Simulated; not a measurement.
All-electron atom: Co2+ in [Ar] 3d7. Calculated with a radial shooting solver on a logarithmic mesh with Libxc functionals: scalar-relativistic Kohn-Sham, PBE, spin-unpolarised, spherical densities, finite nucleus; Fermi nuclear charge, rms radius 3.7875 fm.

Radial electron density D(r) = 4 pi r^2 rho(r):

r (bohr),D(r) (e/bohr)
0.003852,2.235
0.004343,2.754
0.004897,3.382
0.005566,4.193
0.006275,5.105
0.007075,6.187
0.007978,7.456
0.008995,8.930
0.01014,10.62
0.01153,12.67
0.013,14.81
0.01465,17.15
0.01652,19.63
0.01863,22.19
0.021,24.74
0.02387,27.31
0.02691,29.43
0.03035,31.12
0.03421,32.24
0.03858,32.68
0.04384,32.36
0.04943,31.37
0.05574,29.88
0.06284,28.19
0.07085,26.67
0.07989,25.72
0.0908,25.72
0.1024,26.87
0.1154,29.01
0.1301,31.77
0.1467,34.46
0.1654,36.29
0.188,36.51
0.212,34.67
0.239,30.98
0.2695,26.13
0.3039,21.14
0.3454,16.92
0.3894,14.79
0.4391,14.58
0.495,15.77
0.5582,17.39
0.6293,18.46
0.7153,18.25
0.8064,16.67
0.9093,14.08
1.025,11.04
1.156,8.097
1.303,5.593
1.481,3.565
1.67,2.238
1.883,1.353
2.123,0.7871
2.394,0.4363
2.699,0.2268
3.068,0.1028
3.459,0.04376
3.9,0.01632

D(r) has 3 maxima, at r = 0.0392, 0.179, 0.660 bohr, and minima at 0.0852, 0.418 bohr, inside which lie 2.11, 10.73 electrons.

The calculation behind this took 0.08 s of wall time on one thread (processor not recorded).
